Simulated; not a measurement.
Isoelectronic series with 3 electrons, all held in the configuration [He] 2s1, which need not be the ground one along the series. Method: Dirac Kohn-Sham, PBE, spin-unpolarised, spherical densities, point nucleus; computed with a radial shooting solver on a logarithmic mesh with Libxc functionals. Total energies (hartree) and mean radii <r> (bohr):

| ion | E (hartree) | 2s1/2 | 1s1/2 |
|---|---|---|---|
| Li | -7.45220 | 3.907 | 0.5819 |
| K16+ | -388.64843 | 0.3362 | 0.08032 |
| Co24+ | -800.36110 | 0.2300 | 0.05576 |
| Br32+ | -1365.07284 | 0.1737 | 0.04246 |
| Tc40+ | -2089.44309 | 0.1387 | 0.03408 |
| Sb48+ | -2982.57411 | 0.1145 | 0.02827 |
| Pr56+ | -4056.6429 | 0.09679 | 0.02397 |
| Ho64+ | -5327.8623 | 0.08308 | 0.02064 |
| Re72+ | -6817.9773 | 0.07207 | 0.01795 |
| Bi80+ | -8556.6808 | 0.06294 | 0.01571 |
| Pa88+ | -10585.7269 | 0.05515 | 0.01380 |
| Es96+ | -12966.4486 | 0.04833 | 0.01211 |
| Bh104+ | -15794.9180 | 0.04220 | 0.01058 |
| Mc112+ | -19237.1649 | 0.03649 | 0.009136 |

Time and hardware: 14 timed runs behind this took 0.02 s of wall time each, on one thread (processor not recorded).
